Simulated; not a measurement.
Cm IV, 93 electrons, occupied as [Rn] 5f5 6f2 (not the ground configuration).

Calculated with a radial shooting solver on a logarithmic mesh with Libxc functionals: Dirac Kohn-Sham, PBEsol, spin-unpolarised, spherical densities, finite nucleus; open shells fill j = l - 1/2 first; Fermi nuclear charge, rms radius 5.8153 fm.

Energy parts (hartree):
part                       energy
total                 -31328.5813
kinetic                39243.4561
electron-nucleus      -81521.3052
Hartree                11458.1051
exchange-correlation    -508.8372

Orbitals (lengths in bohr, moments of r in powers of bohr):
orbital,occ.,eigenvalue (hartree),<r^2>
1s1/2,2,-4717.326,0.0002320
2s1/2,2,-897.0256,0.003392
2p1/2,2,-867.5012,0.002310
2p3/2,4,-693.4397,0.003470
3s1/2,2,-230.8450,0.02197
3p1/2,2,-217.1185,0.01962
3p3/2,4,-176.5693,0.02569
3d3/2,4,-154.7055,0.01916
3d5/2,6,-146.6791,0.02077
4s1/2,2,-61.55026,0.1009
4p1/2,2,-55.23257,0.1000
4p3/2,4,-44.42798,0.1266
4d3/2,4,-34.35093,0.1245
4d5/2,6,-32.39250,0.1327
4f5/2,6,-19.12210,0.1232
4f7/2,8,-18.59311,0.1271
5s1/2,2,-15.26581,0.4209
5p1/2,2,-12.71859,0.4517
5p3/2,4,-10.01189,0.5706
5d3/2,4,-6.25286,0.6989
5d5/2,6,-5.84481,0.7472
6s1/2,2,-3.49115,1.906
6p1/2,2,-2.69266,2.281
6p3/2,4,-2.18230,2.945
5f5/2,5,-1.76923,1.437
5f7/2,0,-1.70972,1.497
6f5/2,2,-0.47929,17.92
6f7/2,0,-0.47553,18.27

The highest occupied level is 6f5/2 at -13.042 eV. The configuration is held as typed, so some empty levels lie below it. Summed over all electrons, <r^2> = 78.86 bohr^2, which gives a Langevin (diamagnetic) susceptibility term of -62.5 x 10^-6 cm^3/mol.

The run behind this took 0.26 s of wall time on one thread (processor not recorded).
